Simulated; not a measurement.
Species: Sc II. Configuration: [Ar] 4s1 5s1 (not the ground configuration). Calculated with a radial shooting solver on a logarithmic mesh with Libxc functionals: non-relativistic Kohn-Sham, SCAN, spin-unpolarised, spherical densities, point nucleus; meta-GGA in the generalised Kohn-Sham scheme.

X-ray form factor f0, the Fourier transform of the density (f0(0) = 20):

sin(theta)/lambda (1/angstrom)  f0 (electrons)
0.05                                    18.917
0.1                                     17.497
0.15                                    16.272
0.2                                     14.905
0.25                                    13.567
0.3                                     12.334
0.4                                     10.237
0.5                                      8.704
0.6                                      7.679
0.8                                      6.437
1                                        5.483
1.25                                     4.334
1.5                                      3.338
2                                        2.077

Run time: the run behind this needed 0.16 s on one thread (processor not recorded).
